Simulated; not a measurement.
Relaxation of [ZrI3]+ (intended: SMILES [I][Zr+]([I])[I]; all coordinates scaled by 1.25). Method: PBE0/def2-TZVP with def2 ECPs, restricted.

Input:
```yaml
crystal:
  periodic: [false, false, false]
  atoms:
    - { symbol: Zr, position_ang: [-0.455, 0.5039, 1.0402] }
    - { symbol: I, position_ang: [-2.3135, -1.9536, -0.5637] }
    - { symbol: I, position_ang: [0.166, 2.58, -1.6707] }
    - { symbol: I, position_ang: [2.6026, -1.1303, 1.1943] }
basis:
  gaussian: { orbitals: def2-TZVP }
hamiltonian:
  xc: pbe0
total_charge: 1
magnetization:
  spin_polarized: false
relax:
  f_tol: 0.004
  max_steps: 150
  escape_saddle: false
```

Output:

```
[...]
integrals: 0.14 GiB planned
1653 factors; their error is unknown
mean field: 1.18 GiB planned
mean field evaluation 1: about -25559.0577 eV, gradient 4.9e1 eV
mean field evaluation 2: about -24870.7475 eV, gradient 4.3e2 eV
mean field evaluation 4: about -25138.4360 eV, gradient 3.3e2 eV
mean field evaluation 8: about -25574.4604 eV, gradient 1.4e0 eV
mean field evaluation 16: about -25575.3885 eV, gradient 1.2e-5 eV
mean field -25575.38847676 eV, -939.8781908998 hartree, gradient 1.2e-5 eV, S^2 0.000000; 0 other end points of the search recorded, 0 dependent functions left out
the calculation of the forces begins
reference -25575.38850948 eV, -939.8781921024 hartree; 43, 43 occupied and 147, 147 virtual orbitals, 1653 factors
relax step   1: F+E_penalty+E_count = -25575.38847676 eV  Δ(F+E_penalty+E_count) = +0.000e0 eV  max|allowed force component| = 3.734e0 eV/Å  Δτ_max = 0.0000 Å  (75 SCF iters, accepted)
these checks for a lower state are left out or cut short: starts, cluster_reference, orbital_swaps, neighbouring_geometries, increment
integrals: 0.14 GiB planned
1653 factors; their error is unknown
mean field: 1.19 GiB planned
mean field -25577.57847192 eV, -939.9586717377 hartree, gradient 1.0e-5 eV, S^2 0.000000; 0 other end points of the search recorded, 0 dependent functions left out
the calculation of the forces begins
reference -25577.57850431 eV, -939.9586729280 hartree; 43, 43 occupied and 147, 147 virtual orbitals, 1653 factors
relax step   2: F+E_penalty+E_count = -25577.57847192 eV  Δ(F+E_penalty+E_count) = -2.190e0 eV  max|allowed force component| = 3.630e0 eV/Å  Δτ_max = 0.1969 Å  (47 SCF iters, accepted)
these checks for a lower state are left out or cut short: starts, cluster_reference, orbital_swaps, neighbouring_geometries, increment
integrals: 0.15 GiB planned
1653 factors; their error is unknown
mean field: 1.34 GiB planned
mean field evaluation 32: about -25579.8348 eV, gradient 1.5e-5 eV
mean field -25579.83478652 eV, -940.0415897699 hartree, gradient 1.5e-5 eV, S^2 0.000000; 0 other end points of the search recorded, 0 dependent functions left out
the calculation of the forces begins
reference -25579.83481884 eV, -940.0415909577 hartree; 43, 43 occupied and 147, 147 virtual orbitals, 1653 factors
relax step   3: F+E_penalty+E_count = -25579.83478652 eV  Δ(F+E_penalty+E_count) = -2.256e0 eV  max|allowed force component| = 2.968e0 eV/Å  Δτ_max = 0.1951 Å  (43 SCF iters, accepted)
these checks for a lower state are left out or cut short: starts, cluster_reference, orbital_swaps, neighbouring_geometries, increment
integrals: 0.15 GiB planned
1653 factors; their error is unknown
mean field: 1.37 GiB planned
mean field -25581.75963324 eV, -940.1123265821 hartree, gradient 1.5e-5 eV, S^2 0.000000; 0 other end points of the search recorded, 0 dependent functions left out
the calculation of the forces begins
reference -25581.75966510 eV, -940.1123277529 hartree; 43, 43 occupied and 147, 147 virtual orbitals, 1653 factors
relax step   4: F+E_penalty+E_count = -25581.75963324 eV  Δ(F+E_penalty+E_count) = -1.925e0 eV  max|allowed force component| = 1.357e0 eV/Å  Δτ_max = 0.1958 Å  (39 SCF iters, accepted)
these checks for a lower state are left out or cut short: starts, cluster_reference, orbital_swaps, neighbouring_geometries, increment
integrals: 0.15 GiB planned
1653 factors; their error is unknown
mean field: 1.40 GiB planned
mean field -25581.87573361 eV, -940.1165931919 hartree, gradient 2.7e-5 eV, S^2 0.000000; 0 other end points of the search recorded, 0 dependent functions left out
the calculation of the forces begins
reference -25581.87576477 eV, -940.1165943371 hartree; 43, 43 occupied and 147, 147 virtual orbitals, 1653 factors
relax step   5: F+E_penalty+E_count = -25581.87573361 eV  Δ(F+E_penalty+E_count) = -1.161e-1 eV  max|allowed force component| = 1.387e0 eV/Å  Δτ_max = 0.1984 Å  (39 SCF iters, accepted)
these checks for a lower state are left out or cut short: starts, cluster_reference, orbital_swaps, neighbouring_geometries, increment
integrals: 0.15 GiB planned
1653 factors; their error is unknown
mean field: 1.38 GiB planned
mean field -25582.07444728 eV, -940.1238957846 hartree, gradient 7.0e-6 eV, S^2 0.000000; 0 other end points of the search recorded, 0 dependent functions left out
the calculation of the forces begins
reference -25582.07447887 eV, -940.1238969456 hartree; 43, 43 occupied and 147, 147 virtual orbitals, 1653 factors
relax step   6: F+E_penalty+E_count = -25582.07444728 eV  Δ(F+E_penalty+E_count) = -1.987e-1 eV  max|allowed force component| = 2.586e-1 eV/Å  Δτ_max = 0.0943 Å  (40 SCF iters, accepted)
these checks for a lower state are left out or cut short: starts, cluster_reference, orbital_swaps, neighbouring_geometries, increment
integrals: 0.15 GiB planned
1653 factors; their error is unknown
mean field: 1.39 GiB planned
mean field evaluation 64: about -25582.0851 eV, gradient 1.6e-5 eV
mean field -25582.08513055 eV, -940.1242883878 hartree, gradient 1.6e-5 eV, S^2 0.000000; 0 other end points of the search recorded, 0 dependent functions left out
the calculation of the forces begins
reference -25582.08516212 eV, -940.1242895478 hartree; 43, 43 occupied and 147, 147 virtual orbitals, 1653 factors
relax step   7: F+E_penalty+E_count = -25582.08513055 eV  Δ(F+E_penalty+E_count) = -1.068e-2 eV  max|allowed force component| = 5.715e-2 eV/Å  Δτ_max = 0.0253 Å  (34 SCF iters, accepted)
these checks for a lower state are left out or cut short: starts, cluster_reference, orbital_swaps, neighbouring_geometries, increment
integrals: 0.15 GiB planned
1653 factors; their error is unknown
mean field: 1.39 GiB planned
mean field -25582.08563453 eV, -940.1243069086 hartree, gradient 8.8e-6 eV, S^2 0.000000; 0 other end points of the search recorded, 0 dependent functions left out
the calculation of the forces begins
reference -25582.08566610 eV, -940.1243080689 hartree; 43, 43 occupied and 147, 147 virtual orbitals, 1653 factors
relax step   8: F+E_penalty+E_count = -25582.08563453 eV  Δ(F+E_penalty+E_count) = -5.040e-4 eV  max|allowed force component| = 1.120e-3 eV/Å  Δτ_max = 0.0097 Å  (35 SCF iters, accepted)
integrals: 0.15 GiB planned
1653 factors; their error is unknown
mean field: 1.39 GiB planned
mean field -25582.08563453 eV, -940.1243069086 hartree, gradient 6.2e-6 eV, S^2 0.000000; 1 other end points of the search recorded, 0 dependent functions left out
the calculation of the forces begins
reference -25582.08566610 eV, -940.1243080689 hartree; 43, 43 occupied and 147, 147 virtual orbitals, 1653 factors
Total energy: -25582.08566610 eV, -940.1243080689 hartree
Atom 0 at    -0.240689     0.265627     0.548770 Å, force    -0.000344     0.000663     0.001120 eV/Å
Atom 1 at    -1.907465    -1.528504    -0.357659 Å, force     0.000673     0.000144    -0.000359 eV/Å
Atom 2 at     0.091470     2.128131    -1.251078 Å, force     0.000107    -0.000804    -0.000063 eV/Å
Atom 3 at     2.056785    -0.865254     1.060067 Å, force    -0.000436    -0.000003    -0.000698 eV/Å
Dipole moment:    -0.272568     0.300795     0.621375 e Å
```

Vibrations at the relaxed geometry, end of the output:

```
these checks for a lower state are left out or cut short: stability, starts, cluster_reference, orbital_swaps, neighbouring_geometries, increment
integrals: 0.15 GiB planned
1653 factors; their error is unknown
mean field: 1.39 GiB planned
mean field -25582.08563409 eV, -940.1243068923 hartree, gradient 2.3e-6 eV, S^2 0.000000; 0 other end points of the search recorded, 0 dependent functions left out
the calculation of the forces begins
reference -25582.08566566 eV, -940.1243080526 hartree; 43, 43 occupied and 147, 147 virtual orbitals, 1653 factors
Total energy: -25582.08566611 eV, -940.1243080689 hartree
Atom 0 at    -0.240689     0.265627     0.548770 Å, force    -0.000344     0.000663     0.001120 eV/Å
Atom 1 at    -1.907465    -1.528504    -0.357659 Å, force     0.000673     0.000144    -0.000359 eV/Å
Atom 2 at     0.091470     2.128131    -1.251078 Å, force     0.000107    -0.000804    -0.000063 eV/Å
Atom 3 at     2.056785    -0.865254     1.060067 Å, force    -0.000436    -0.000003    -0.000698 eV/Å
Dipole moment:    -0.272568     0.300796     0.621376 e Å
Vibrations: 54.68 55.30 55.31 223.02 289.88 289.88 cm⁻¹, zero-point energy 0.060012 eV
```

Outcome: the intended bonds are there; minimum. Bonds are judged by distance (1.2 times the sum of covalent radii, 1.32 for bridging hydrogen, 1.5 where pieces are held stiffly; atoms across a flat four-ring of two O, N, S or halogen bridges, and doubly bridged s-block atoms, are not joined).
